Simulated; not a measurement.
Reactions of C₄H₈Cl₂, SMILES `CC(Cl)CCCl`.

Calculated with an electronic-structure code (gas phase, PBE0-D4/def2-TZVP geometries, no zero-point term in ΔE). CBS: MP2 limit from def2 TZ/QZ plus the TZ coupled-cluster correction, frozen cores. This one scheme is used for every species. Functionals use def2-TZVPP. Triplets are unrestricted, without spin–orbit coupling. Elements past krypton have def2 core potentials. For In outer-core shells are correlated without core-valence functions, which leaves a few kJ/mol of doubt a bond. Each species was taken in one conformer, which may not be the lowest.

```json
{"reaction": "`CC(Cl)CCCl` + `O[SiH](F)S[SiH2]Cl` → `CO[SiH](F)S[SiH2]Cl` + `ClCCCCl`", "CCSD/CBS(def2) (kJ/mol)": "69", "PBE-D4 (kJ/mol)": "65", "B2PLYP (kJ/mol)": "63"}
{"reaction": "`CC(Cl)CCCl` + `[CH3][In]([NH2])[OH]` → `C[O][In]([CH3])[NH2]` + `ClCCCCl`", "CCSD/CBS(def2) (kJ/mol)": "74", "PBE-D4 (kJ/mol)": "68", "B2PLYP (kJ/mol)": "69"}
{"reaction": "`CC(Cl)CCCl` → `ClCCCCl` + `[CH2]` (triplet)", "CCSD/CBS(def2) (kJ/mol)": "437", "PBE-D4 (kJ/mol)": "452", "B2PLYP (kJ/mol)": "436"}
{"reaction": "`CC(Cl)CCCl` + CH₄ → `CC(C)CCCl` + HCl", "CCSD/CBS(def2) (kJ/mol)": "-6", "PBE-D4 (kJ/mol)": "1", "B2PLYP (kJ/mol)": "1"}
{"reaction": "`CC(Cl)CCCl` + HCl → `CC(Cl)CCl` + `CCl`", "CCSD/CBS(def2) (kJ/mol)": "29", "PBE-D4 (kJ/mol)": "23", "B2PLYP (kJ/mol)": "23"}
{"reaction": "`CC(Cl)CCCl` + `C[CH2][AlH2]` → `C[CH]([AlH2])CCl` + `CC(C)Cl`", "CCSD/CBS(def2) (kJ/mol)": "0", "PBE-D4 (kJ/mol)": "-4", "B2PLYP (kJ/mol)": "-1"}
{"reaction": "`CC(Cl)CCCl` + H₂ → `CCCCCl` + HCl", "CCSD/CBS(def2) (kJ/mol)": "-72", "PBE-D4 (kJ/mol)": "-63", "B2PLYP (kJ/mol)": "-72"}
{"reaction": "`CC(Cl)CCCl` → `CCC(Cl)CCl`", "CCSD/CBS(def2) (kJ/mol)": "2", "PBE-D4 (kJ/mol)": "1", "B2PLYP (kJ/mol)": "2"}
{"reaction": "`CC(Cl)CCCl` → `CC(Cl)CCl` + `[CH2]` (triplet)", "CCSD/CBS(def2) (kJ/mol)": "428", "PBE-D4 (kJ/mol)": "442", "B2PLYP (kJ/mol)": "427"}
```

Problem. Give the CCSD(T)/CBS values in the same order. (Estimate.)

Solution. Computed: 71, 76, 449, -5, 29, -1, -66, 2, 438 kJ/mol.

Largest T1 diagnostic: 0.015, for `C[O][In]([CH3])[NH2]`.

Wall times of runs on species here (2 to 17 atoms): PBE-D4/def2-TZVPP single point (18 runs), 0.1 to 40 s each on 2 to 4 threads, plus one NVIDIA H100 GPU for 6 of the runs; PBE0-D4/def2-TZVP vibrational analysis (13 runs), 0.15 s to 3.4 min each on 2 to 4 threads, plus one NVIDIA H100 GPU for 2 of the runs. They ran on various AMD EPYC, Arm Neoverse and Intel Xeon processors (where recorded). Some hosts and some GPUs were shared, and the program was a development build.
